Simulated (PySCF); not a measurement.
C₅H₅, SMILES C1=CC=C[CH]1 (connectivity only; charge and spin as stated), charge +1, multiplicity 1. Atoms are numbered in the order given.

```xyz
10

C      0.0000     0.0000     1.1636
C      0.0000    -1.2023     0.3509
C      0.0000    -0.7863    -0.9360
C      0.0000     0.7863    -0.9360
C      0.0000     1.2023     0.3509
H      0.0000     0.0000     2.2611
H      0.0000    -2.2223     0.7319
H      0.0000    -1.3960    -1.8425
H      0.0000     1.3960    -1.8425
H      0.0000     2.2223     0.7319
```
Charge +1, spin multiplicity 1.

The structure is a stationary point at B3LYP-D3(BJ)/def2-SVP. The spin state was assumed, not searched. The isomer is the one that the SMILES or the coordinates give; other isomers of the formula were not compared.

These are r2SCAN/def2-TZVP in PySCF values and carry that method's errors.

ESP charges are fitted to the potential on shells at 1.4 to 2.0 van der Waals radii. Atomic charges (e):

| atom | Mulliken | ESP fit | IAO | meta-Löwdin | Löwdin |
|---|---|---|---|---|---|
| C1 | 0.24 | 0.44 | 0.18 | 0.21 | 0.19 |
| C2 | -0.22 | -0.34 | -0.18 | -0.14 | -0.10 |
| C3 | 0.05 | 0.14 | 0.03 | 0.06 | 0.07 |
| C4 | 0.05 | 0.14 | 0.03 | 0.06 | 0.07 |
| C5 | -0.22 | -0.34 | -0.18 | -0.14 | -0.10 |
| H6 | 0.23 | 0.15 | 0.23 | 0.20 | 0.18 |
| H7 | 0.21 | 0.23 | 0.22 | 0.19 | 0.17 |
| H8 | 0.22 | 0.17 | 0.23 | 0.19 | 0.17 |
| H9 | 0.22 | 0.17 | 0.23 | 0.19 | 0.17 |
| H10 | 0.21 | 0.23 | 0.22 | 0.19 | 0.17 |

Computed Mayer and Wiberg (Löwdin basis) orders of the bonds:
| bond | Mayer | Wiberg |
|---|---|---|
| C1–C2 | 1.13 | 1.33 |
| C2–C3 | 1.80 | 1.86 |
| C3–C4 | 0.87 | 1.05 |
| C1–C5 | 1.13 | 1.33 |
| C4–C5 | 1.80 | 1.86 |
| C1–H6 | 0.92 | 0.85 |
| C2–H7 | 0.93 | 0.83 |
| C3–H8 | 0.92 | 0.85 |
| C4–H9 | 0.92 | 0.85 |
| C5–H10 | 0.93 | 0.83 |
